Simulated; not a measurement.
Correlation energies from several functionals, in hartree. Species: Og [Rn] 5f14 6d10 7s2 7p6; As [Ar] 3d10 4s2 4p3; Sm59+ [He] 2s1; Bi68+ [Ne] 3s2 3p3; Ce4+ [Xe]. All-electron calculation, non-relativistic Kohn-Sham, exchange-only B88, spin-polarised, spherical densities, point nucleus. Program: a radial shooting solver on a logarithmic mesh with Libxc functionals. Every spin shell is full or empty, so the densities are truly spherical. Functionals are evaluated on that one density, not self-consistently.

| functional | Og | As | Sm59+ | Bi68+ | Ce4+ |
|---|---|---|---|---|---|
| PW92 | -12.883 | -2.9252 | -0.38179 | -1.9917 | -5.4014 |
| VWN5 | -12.931 | -2.9393 | -0.38239 | -1.9971 | -5.4244 |
| Wigner | -6.4039 | -1.6697 | -0.11980 | -0.76074 | -2.9145 |
| PBE | -7.8549 | -1.5559 | -0.058779 | -0.66431 | -3.0230 |
| PW91 | -8.3869 | -1.6896 | -0.095121 | -0.83352 | -3.2699 |
| AM05 | -12.233 | -2.7002 | -0.33434 | -1.8149 | -5.0446 |
| TPSS | -7.8492 | -1.5584 | -0.057348 | -0.67160 | -3.0248 |
| revTPSS | -7.9039 | -1.5836 | -0.059137 | -0.67865 | -3.0569 |
| B95 | -9.8515 | -1.8571 | -0.13521 | -1.1415 | -3.7463 |

Time and hardware: 5 timed runs behind this took 0.14 to 0.76 s of wall time each (median 0.45 s), on one thread (processor not recorded).
